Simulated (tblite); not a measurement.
C₄H₅ClNO (doublet state).
Atom-mapped SMILES: `[NH2:1][C:2](=[O:3])/[CH:4]=[C:5]\[CH2:6][Cl:7]` (hydrogens: H8, H9 on N1; H10 on C4; H11, H12 on C6)
Bond orders are those of one Lewis drawing.

Computed with GFN2-xTB (tblite), gas phase: L-BFGS steps from a force-field or distance-geometry start until the largest atomic force falls under 0.01 eV/Å.

Step 1: E = -613.3351 eV
```
atom  x, y, z in Å  |  force x, y, z in eV/Å
N1     -1.6384    0.7174    0.4814   -0.016  -0.244   0.003
C2     -1.5229   -0.6289    0.5842    0.822   0.888  -0.252
O3     -2.4019   -1.3481    0.9539   -0.954  -0.603   0.324
C4     -0.1675   -1.1818    0.2191    0.763   0.468  -0.264
C5      0.8491   -0.4746   -0.1663    0.054  -0.756  -0.012
C6      1.9345    0.3215   -0.6035   -0.007  -1.056   0.136
Cl7     1.4150    2.0633   -0.6337   -0.096   1.104  -0.092
H8     -0.8966    1.3355    0.1848   -0.006  -0.249   0.013
H9     -2.5314    1.1142    0.7203   -0.014   0.077   0.001
H10    -0.1064   -2.2668    0.3302   -0.127   0.167   0.006
H11     2.2683    0.0807   -1.6220   -0.216   0.095   0.126
H12     2.7993    0.2667    0.0697   -0.201   0.110   0.011
```

Step 2: E = -613.4098 eV
```
atom  x, y, z in Å  |  force x, y, z in eV/Å
N1     -1.6411    0.7153    0.4815    0.097  -0.065  -0.036
C2     -1.5217   -0.6175    0.5863    0.057  -0.397   0.078
O3     -2.4138   -1.3522    0.9564    0.340   0.295  -0.171
C4     -0.1429   -1.1723    0.2110   -0.710  -0.267   0.289
C5      0.8654   -0.4858   -0.1728    0.065  -0.693   0.024
C6      1.9241    0.2818   -0.5936    0.828  -0.136  -0.349
Cl7     1.4118    2.0973   -0.6365   -0.080   0.778  -0.057
H8     -0.8976    1.3276    0.1855    0.099  -0.141  -0.027
H9     -2.5286    1.1143    0.7196   -0.200   0.150   0.051
H10    -0.1111   -2.2623    0.3307   -0.065   0.303  -0.033
H11     2.2627    0.0832   -1.6198   -0.247   0.086   0.152
H12     2.7938    0.2699    0.0698   -0.183   0.088   0.079
```

Step 3: E = -613.4484 eV
```
atom  x, y, z in Å  |  force x, y, z in eV/Å
N1     -1.6406    0.7136    0.4811   -0.035  -0.033   0.010
C2     -1.5207   -0.6196    0.5881    0.172  -0.121  -0.021
O3     -2.4127   -1.3492    0.9548    0.133   0.069  -0.065
C4     -0.1450   -1.1731    0.2124   -0.600  -0.133   0.242
C5      0.8719   -0.4995   -0.1746    0.216  -0.471  -0.038
C6      1.9326    0.2666   -0.5953    0.281  -0.061  -0.122
Cl7     1.4096    2.1199   -0.6383   -0.048   0.520  -0.040
H8     -0.8964    1.3229    0.1853    0.142  -0.088  -0.044
H9     -2.5305    1.1165    0.7201   -0.050   0.072   0.011
H10    -0.1136   -2.2564    0.3304   -0.070   0.109  -0.007
H11     2.2573    0.0853   -1.6169   -0.131   0.048  -0.102
H12     2.7894    0.2723    0.0710   -0.010   0.088   0.177
```

Problem. Estimate the geometry and energy of step 4. (The exact step hangs on the optimiser's Hessian estimate; all steps are aligned on step 3, rigid shifts and turns removed.)

Solution. E = -613.4829 eV, largest force 0.771 eV/Å
```
atom  x, y, z in Å  |  force x, y, z in eV/Å
N1     -1.6429    0.7109    0.4812    0.107   0.125  -0.036
C2     -1.5150   -0.6205    0.5900   -0.079   0.013  -0.011
O3     -2.4121   -1.3461    0.9523    0.104  -0.047  -0.018
C4     -0.1550   -1.1739    0.2177    0.285   0.352  -0.091
C5      0.8917   -0.5283   -0.1804   -0.461  -0.580   0.212
C6      1.9415    0.2364   -0.5955   -0.041   0.103   0.045
Cl7     1.4051    2.1670   -0.6420   -0.033   0.141  -0.003
H8     -0.8914    1.3134    0.1840    0.074  -0.071  -0.020
H9     -2.5318    1.1202    0.7204    0.023   0.008  -0.008
H10    -0.1197   -2.2472    0.3303   -0.090  -0.193   0.037
H11     2.2471    0.0893   -1.6178   -0.001   0.047  -0.309
H12     2.7839    0.2783    0.0778    0.112   0.102   0.201
```

The energy changes by -0.0345 eV. The first-order estimate −F·Δx gives -0.0631 eV and the mean of the old and new forces, exact on a quadratic surface, -0.0349 eV. The step makes an angle of 39° with the force vector and moves no atom by more than 0.047 Å.

The cost below is that of the whole relaxation. On one thread, Arm Neoverse V2 (aarch64), shared host with 48 logical CPUs at a one-minute load of 12, this took 0.15 s of wall time.
